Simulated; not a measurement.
Ionisation ladder of europium, from Eu to Eu10+. Each ion is in the ground configuration listed by NIST, and IE = E(next ion) - E(this ion). Method: Dirac Kohn-Sham, LDA (Slater exchange, Perdew-Wang correlation), spin-unpolarised, spherical densities, finite nucleus; open shells fill j = l - 1/2 first; Fermi nuclear charge, rms radius 5.1115 fm; computed with a radial shooting solver on a logarithmic mesh with Libxc functionals.

| species | configuration | E (hartree) | IE, Delta-SCF (eV) | IE, NIST (eV) | kind | error (eV) |
|---|---|---|---|---|---|---|
| Eu | [Xe] 4f7 6s2 | -10844.0649 | 6.216 | 5.670 | exp. | +0.546 |
| Eu+ | [Xe] 4f7 6s1 | -10843.8365 | 11.426 | 11.24 | semi-emp. | +0.186 |
| Eu2+ | [Xe] 4f7 | -10843.4166 | 24.182 | 24.84 | semi-emp. | -0.658 |
| Eu3+ | [Xe] 4f6 | -10842.5279 | 43.252 | 42.9 | semi-emp. | +0.312 |
| Eu4+ | [Xe] 4f5 | -10840.9384 | 71.867 | - |  | - |
| Eu5+ | [Kr] 4d10 4f5 5s2 5p5 | -10838.2974 | 86.362 | 89 | theory | -2.638 |
| Eu6+ | [Kr] 4d10 4f5 5s2 5p4 | -10835.1236 | 101.34 | 105 | theory | -3.7 |
| Eu7+ | [Kr] 4d10 4f5 5s2 5p3 | -10831.3994 | 116.75 | 120 | theory | -3.2 |
| Eu8+ | [Kr] 4d10 4f5 5s2 5p2 | -10827.1089 | 138.73 | 144 | theory | -5.3 |
| Eu9+ | [Kr] 4d10 4f5 5s2 5p1 | -10822.0107 | 155.51 | 161 | theory | -5.5 |
| Eu10+ | [Kr] 4d10 4f5 5s2 | -10816.2957 | 173.86 | 183 | theory | -9.1 |

Reference values: NIST Atomic Spectra Database (exp. = measured, semi-emp. = semi-empirical, theory = theoretical value adopted there). Errors are taken from the NIST values before rounding. The ionisation energy per charge of the ion left behind rises most, in proportion, at Eu2+ ([Xe] 4f7), from 5.713 to 8.061 eV. Against the entries that are not theoretical the mean signed error is +2.3 % and the largest +9.6 %. Spin polarisation and multiplet splitting are left out, so open shells lie too high by an amount that depends on their filling.

Beside tabulated values, note that spin-unpolarised runs miss the spin-polarisation part of the exchange energy of open shells. No tabulated value is given for the 4+ ions of Nd, Pm and Eu to Yb, where it belongs to another shell than the one emptied here.

Cost: 12 timed runs behind this took 0.11 to 4.3 s of wall time each (median 0.13 s), on one thread (processor not recorded).
